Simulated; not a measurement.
The same ligand exchange along the group F, Cl, Br.

Gas-phase electronic energies from the program, PBE0-D4/def2-TZVP geometries. CBS: MP2 limit from def2 TZ/QZ plus the TZ coupled-cluster correction, frozen cores. This one scheme is used for every species. Functionals use def2-TZVPP. For Br outer-core shells are correlated without core-valence functions, which leaves a few kJ/mol of doubt a bond. Scalar relativity is left out up to krypton. Each species was taken in one conformer, which may not be the lowest.

| reaction | PBE0-D4 (kJ/mol) | CCSD/CBS(def2) (kJ/mol) | B2PLYP (kJ/mol) |
| --- | --- | --- | --- |
| `O[SiH2][SiH2]F` + `C=N` → `C=N[SiH2]F` + `O[SiH3]` | -58 | -69 | -74 |
| `O[SiH2][SiH2]Cl` + `C=N` → `C=N[SiH2]Cl` + `O[SiH3]` | -46 | -58 | -63 |
| `O[SiH2][SiH2]Br` + `C=N` → `C=N[SiH2]Br` + `O[SiH3]` | -29 | -43 | -48 |

Q: Give the CCSD(T)/CBS values in the same order. (Estimate.)

A: The calculation gave: -69, -57, -41 kJ/mol.

Largest T1 diagnostic: 0.013, for `C=N[SiH2]F`.

Wall times of runs on species here (5 to 9 atoms): PBE0-D4/def2-TZVPP single point (8 runs), 0.8 to 3.5 s each; PBE0-D4/def2-TZVP vibrational analysis (7 runs), 11 s to 2 min each. They ran on 2 to 4 threads of various AMD EPYC and Arm Neoverse processors (where recorded). Some hosts were shared, and the program was a development build.
